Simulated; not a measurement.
Values are calculated unless marked as measured or tabulated.
Task: All-electron atom: At LXXXII in [He] 2s2. Code: a radial shooting solver on a logarithmic mesh with Libxc functionals. Model: scalar-relativistic Kohn-Sham, HCTH/407, spin-polarised, spherical densities, finite nucleus; Fermi nuclear charge, rms radius 5.5391 fm. Some entries of the table are withheld. Estimate them.

orbital  occ.  eigenvalue (hartree)  r(max) (bohr)
1s          2                   (1)       0.009290
2s          2             -979.6684            (2)
2p          0             -890.5865            (3)
3s          0             -417.2401         0.1394

Result: 
(1) 1s eigenvalue (hartree): -3918.454
(2) 2s r(max) (bohr): 0.05306
(3) 2p r(max) (bohr): 0.04403

Timing: the run behind this took 0.1 s (wall time) on one thread (processor not recorded).
